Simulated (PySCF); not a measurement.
Someone meant to run SVWN5/6-31G (PySCF) on C4H14B2, singlet, geometry from GFN2-xTB.

Input for PySCF:
```python
from pyscf import gto, scf, dft

mol = gto.Mole()
mol.atom = '''
    B     0.922987   -0.012720   -0.000724
    B    -0.922987    0.012720    0.000724
    H     0.013216    0.959393   -0.006688
    C     1.767173   -0.014849    1.361971
    H     2.405765   -0.893964    1.430934
    H     1.148190   -0.000090    2.255862
    H     2.429751    0.847219    1.418795
    C     1.764772   -0.033825   -1.364742
    H     2.403253   -0.913823   -1.422587
    H     2.427238    0.827361   -1.434726
    H     1.144216   -0.031501   -2.257661
    H    -0.013216   -0.959393    0.006688
    C    -1.764772    0.033825    1.364742
    H    -2.427238   -0.827361    1.434726
    H    -2.403253    0.913823    1.422587
    H    -1.144216    0.031501    2.257661
    C    -1.767173    0.014849   -1.361971
    H    -2.429751   -0.847219   -1.418795
    H    -1.148190    0.000090   -2.255862
    H    -2.405765    0.893964   -1.430934
'''
mol.basis = '6-31g'
mol.charge = 0
mol.spin = 0
mol.verbose = 4
mol.build()

mf = dft.RKS(mol)
mf.xc = 'lda,vwn'
mf.max_cycles = 200
mf.conv_tol = 1e-2
mf.kernel()
```

What the program printed (banner, timings and long lists left out):

```
PySCF version 2.14.0

[INPUT] verbose = 4
[INPUT] num. atoms = 20
[INPUT] num. electrons = 48
[INPUT] charge = 0
[INPUT] spin (= nelec alpha-beta = 2S) = 0
[INPUT] symmetry False subgroup None
[INPUT] Mole.unit = angstrom
[INPUT] Symbol           X                Y                Z      unit          X                Y                Z       unit  Magmom
[...]
nuclear repulsion = 222.667934757925
number of shells = 58
number of NR pGTOs = 188
number of NR cGTOs = 82
basis = 6-31g
ecp = {}

******** <class 'pyscf.dft.rks.RKS'> ********
method = RKS
initial guess = minao
damping factor = 0
level_shift factor = 0
DIIS = <class 'pyscf.scf.diis.CDIIS'>
diis_start_cycle = 1
diis_space = 8
diis_damp = 0
SCF conv_tol = 0.01
SCF conv_tol_grad = None
SCF max_cycles = 50
direct_scf = True
direct_scf_tol = 1e-13
XC library pyscf.dft.libxc version 7.1.2
    S. Lehtola, C. Steigemann, M. J. T. Oliveira, and M. A. L. Marques,  SoftwareX 7, 1–5 (2018)
XC functionals = lda,vwn
    P. A. M. Dirac,  Math. Proc. Cambridge Philos. Soc. 26, 376 (1930)
    F. Bloch,  Z. Phys. 57, 545 (1929)
    S. H. Vosko, L. Wilk, and M. Nusair,  Can. J. Phys. 58, 1200 (1980)
radial grids:
    Treutler-Ahlrichs [JCP 102, 346 (1995); DOI:10.1063/1.469408] (M4) radial grids

becke partition: Becke, JCP 88, 2547 (1988); DOI:10.1063/1.454033
pruning grids: <function nwchem_prune>
grids dens level: 3
symmetrized grids: False
atomic radii adjust function: <function treutler_atomic_radii_adjust>
small_rho_cutoff = 0
<class 'pyscf.dft.rks.RKS'> does not have attributes  max_cycles
Set gradient conv threshold to 0.1
Initial guess from minao.
tot grids = 221880
init E= -208.315778150255
[...]
cycle= 1 E= -208.190931370037  delta_E= 0.125  |g|= 0.849  |ddm|= 3.64
[...]
cycle= 2 E= -207.970579325457  delta_E= 0.22  |g|= 1.21  |ddm|= 2.08
[...]
cycle= 3 E= -208.387966140886  delta_E= -0.417  |g|= 0.032  |ddm|= 1.28
[...]
cycle= 4 E= -208.38820162695  delta_E= -0.000235  |g|= 0.0168  |ddm|= 0.0631
[...]
Extra cycle  E= -208.388150908897  delta_E= 5.07e-05  |g|= 0.0207  |ddm|= 0.064
converged SCF energy = -208.388150908897
```

Question: Why isn't this the intended calculation, and what should change?

Answer: mf.max_cycles is no attribute (max_cycle is), and conv_tol is loose. The run ends without an error, but with the wrong result: -208.38815 Eh against -208.38830 Eh for the correct input (0.093 kcal/mol). Mend: drop both lines.
```diff
 mf.xc = 'lda,vwn'
-mf.max_cycles = 200
-mf.conv_tol = 1e-2
 mf.kernel()
```
